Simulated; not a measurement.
`B[NH][GeH]([CH3])[F]` + `N=C=O` → `[CH3][GeH]([F])[N]=C=O` + `BN` at 600 K and 1 bar (ligand exchange at a Ge–N bond).

Calculated with an electronic-structure code (gas phase, PBE0-D4/def2-TZVP geometries, no zero-point term in ΔE). CBS: MP2 limit from def2 TZ/QZ plus the TZ coupled-cluster correction, frozen cores. This one scheme is used for every species. For Ge outer-core shells are correlated without core-valence functions, which leaves a few kJ/mol of doubt a bond. Scalar relativity is left out up to krypton. Each species was taken in one conformer, which may not be the lowest.

```tsv
species	CCSD(T)/CBS energy (Eh)	H − E (kJ/mol)	S (J/(mol·K))
`B[NH][GeH]([CH3])[F]`	-2297.76421	293.9	471.0
`N=C=O`	-168.51995	83.3	274.5
`[CH3][GeH]([F])[N]=C=O`	-2384.36410	225.2	482.1
`BN`	-81.93499	155.9	270.2
```

H − E and S are ideal-gas, rigid-rotor, harmonic terms from PBE0-D4/def2-TZVP, for one conformer and one mirror image of each species. 1 Eh = 2625.50 kJ/mol, R = 8.31446 J/(mol·K).

Q: By hand: ΔE, ΔH, ΔS and ΔG.

A: ΔE = (-2384.36410) + (-81.93499) − (-2297.76421) − (-168.51995) = -0.01493 Eh = -39.2 kJ/mol. Δ(H − E) = 225.2 + 155.9 − 293.9 − 83.3 = 3.9, so ΔH = -35.3 kJ/mol. ΔS = 482.1 + 270.2 − 471.0 − 274.5 = 6.8 J/(mol·K). ΔG = -35.3 − 600 × (6.8)/1000 = -39.4 kJ/mol.

Q: By hand: the equilibrium constant, and the temperature at which ΔG would vanish if ΔH and ΔS stayed fixed.

A: log₁₀ K = −ΔG/(RT ln 10) = 3.4. ΔH and −TΔS have one sign here, so there is no such temperature.

The number of gas molecules stays the same, so ΔS is small and ΔH decides. A doubt of 5 kJ/mol in ΔE shifts log₁₀ K by 0.4 here. Other conformers and mirror images would add mixing entropy, several J/(mol·K) or more a flexible species. Modes under 60 cm⁻¹, often nearly free rotors, make the harmonic entropy too high. These are equilibria of isolated gas molecules and say nothing of rates. Largest T1 diagnostic: 0.018 (customary marks: 0.02 for closed shells, 0.045 for open ones).

ΔS is within the doubt of such terms, so its sign, and with it that verdict, could turn.

Wall-clock times of runs on species here (4 to 12 atoms): PBE0-D4/def2-TZVP relaxation (4 runs), 3.3 s to 2.7 min each; PBE0-D4/def2-TZVP vibrational analysis (4 runs), 9 s to 4.8 min each. They ran on 2 to 4 threads of Arm Neoverse V2 or virtual AMD Turin (where recorded). Some hosts were shared, and the program was a development build.
